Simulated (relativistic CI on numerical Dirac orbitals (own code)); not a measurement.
# Inner-shell lines of Er³⁶⁺

Method of calculation: Dirac-Coulomb-Breit CI, KLI orbitals optimised for each configuration, QED by a radiative potential, unscaled Slater integrals (own radial code, finite nucleus).

Configurations in the expansion (outside the closed core 1s2 2s2 3s2 3p6 3d10): 2p6 4s2 4p2, 2p5 4s2 4p2 4d, 2p5 4s2 4p2 5s, 2p5 4s2 4p2 5d, 2p5 4s 4p3 5s, 2p6 4s 4p3. Levels of other configurations are missing.

The table holds the strongest lines. The upper levels have an inner-shell vacancy. Auger decay, open to those above the ionisation limit, is not computed, and radiative decays to configurations outside the model are missing too. Absolute energies can be off by a few tenths of a per cent, so close lines can change order. LS names give the leading component, which can be well under half, for lower levels too. Brackets number the levels in order of energy.

| E (eV) | Upper | Lower | A (s⁻¹) | gA (s⁻¹) |
| --- | --- | --- | --- | --- |
| 8468.3 | 2p5 4s2 4p2 4d 3P°_2 [94] | 2p6 4s2 4p2 3P_2 [4] | 8.45e+13 | 4.22e+14 |
| 8474.4 | 2p5 4s2 4p2 4d 3D°_3 [100] | 2p6 4s2 4p2 3P_2 [4] | 1.12e+14 | 7.81e+14 |
| 8475.0 | 2p5 4s2 4p2 4d 1F°_3 [62] | 2p6 4s2 4p2 1D_2 [3] | 2.46e+14 | 1.72e+15 |
| 8476.0 | 2p5 4s2 4p2 4d 3D°_1 [23] | 2p6 4s2 4p2 3P_0 [1] | 3.54e+14 | 1.06e+15 |
| 8476.1 | 2p5 4s2 4p2 4d 3D°_3 [104] | 2p6 4s2 4p2 3P_2 [4] | 1.97e+14 | 1.38e+15 |
| 8476.3 | 2p5 4s2 4p2 4d 3D°_2 [61] | 2p6 4s2 4p2 3P_1 [2] | 2.18e+14 | 1.09e+15 |
| 8478.0 | 2p5 4s2 4p2 4d 1P°_1 [110] | 2p6 4s2 4p2 1S_0 [5] | 2.52e+14 | 7.56e+14 |
| 8479.6 | 2p5 4s2 4p2 4d 1D°_2 [108] | 2p6 4s2 4p2 3P_2 [4] | 1.21e+14 | 6.05e+14 |
| 8481.3 | 2p5 4s2 4p2 4d 1F°_3 [70] | 2p6 4s2 4p2 1D_2 [3] | 8.68e+13 | 6.07e+14 |
| 8482.3 | 2p5 4s2 4p2 4d 3D°_2 [73] | 2p6 4s2 4p2 1D_2 [3] | 1.69e+14 | 8.45e+14 |
| 8484.1 | 2p5 4s2 4p2 4d 3P°_1 [75] | 2p6 4s2 4p2 1D_2 [3] | 2.72e+14 | 8.17e+14 |
| 8490.9 | 2p5 4s2 4p2 4d 3P°_1 [114] | 2p6 4s2 4p2 3P_2 [4] | 1.66e+14 | 4.98e+14 |
| 8492.9 | 2p5 4s2 4p2 4d 3P°_2 [115] | 2p6 4s2 4p2 3P_2 [4] | 1.25e+14 | 6.23e+14 |
| 9040.3 | 2p5 4s2 4p2 5d 3D°_1 [156] | 2p6 4s2 4p2 3P_0 [1] | 1.70e+14 | 5.09e+14 |
| 9041.6 | 2p5 4s2 4p2 5d 1D°_2 [220] | 2p6 4s2 4p2 1D_2 [3] | 1.06e+14 | 5.32e+14 |
| 9041.9 | 2p5 4s2 4p2 5d 3D°_1 [204] | 2p6 4s2 4p2 3P_1 [2] | 1.61e+14 | 4.83e+14 |
| 9042.2 | 2p5 4s2 4p2 5d 3D°_2 [207] | 2p6 4s2 4p2 3P_1 [2] | 1.38e+14 | 6.92e+14 |
| 9042.5 | 2p5 4s2 4p2 5d 1F°_3 [224] | 2p6 4s2 4p2 1D_2 [3] | 8.07e+13 | 5.65e+14 |
| 9042.9 | 2p5 4s2 4p2 5d 3D°_3 [279] | 2p6 4s2 4p2 3P_2 [4] | 9.89e+13 | 6.92e+14 |
| 9043.0 | 2p5 4s2 4p2 5d 1P°_1 [225] | 2p6 4s2 4p2 1D_2 [3] | 1.61e+14 | 4.82e+14 |
| 9043.7 | 2p5 4s2 4p2 5d 3P°_2 [282] | 2p6 4s2 4p2 3P_2 [4] | 1.01e+14 | 5.03e+14 |
| 9044.8 | 2p5 4s2 4p2 5d 3P°_1 [285] | 2p6 4s2 4p2 3P_2 [4] | 1.51e+14 | 4.53e+14 |
| 9362.8 | 2p5 4s2 4p2 4d 3D°_2 [321] | 2p6 4s2 4p2 1D_2 [3] | 9.20e+13 | 4.60e+14 |
| 9365.8 | 2p5 4s2 4p2 4d 5F°_3 [323] | 2p6 4s2 4p2 1D_2 [3] | 1.27e+14 | 8.90e+14 |
| 9365.8 | 2p5 4s2 4p2 4d 3P°_1 [320] | 2p6 4s2 4p2 3P_1 [2] | 2.09e+14 | 6.28e+14 |
| 9366.3 | 2p5 4s2 4p2 4d 3D°_1 [313] | 2p6 4s2 4p2 3P_0 [1] | 2.32e+14 | 6.96e+14 |
| 9366.6 | 2p5 4s2 4p2 4d 3D°_3 [324] | 2p6 4s2 4p2 1D_2 [3] | 7.69e+13 | 5.38e+14 |
| 9367.0 | 2p5 4s2 4p2 4d 3D°_2 [321] | 2p6 4s2 4p2 3P_1 [2] | 1.26e+14 | 6.32e+14 |
| 9371.5 | 2p5 4s2 4p2 4d 3D°_1 [350] | 2p6 4s2 4p2 3P_2 [4] | 1.71e+14 | 5.14e+14 |
| 9372.4 | 2p5 4s2 4p2 4d 3P°_2 [353] | 2p6 4s2 4p2 3P_2 [4] | 1.81e+14 | 9.05e+14 |
| 9374.8 | 2p5 4s2 4p2 4d 3P°_1 [361] | 2p6 4s2 4p2 1S_0 [5] | 1.43e+14 | 4.30e+14 |
| 9377.5 | 2p5 4s2 4p2 4d 3P°_1 [334] | 2p6 4s2 4p2 1D_2 [3] | 1.39e+14 | 4.18e+14 |
| 9379.2 | 2p5 4s2 4p2 4d 3D°_3 [357] | 2p6 4s2 4p2 3P_2 [4] | 1.92e+14 | 1.35e+15 |
| 9946.1 | 2p5 4s2 4p2 5d 3P°_2 [453] | 2p6 4s2 4p2 3P_2 [4] | 9.66e+13 | 4.83e+14 |
| 9946.7 | 2p5 4s2 4p2 5d 3D°_3 [455] | 2p6 4s2 4p2 3P_2 [4] | 1.02e+14 | 7.11e+14 |

The calculation behind this took 0.89 s of wall time on one thread (processor not recorded).
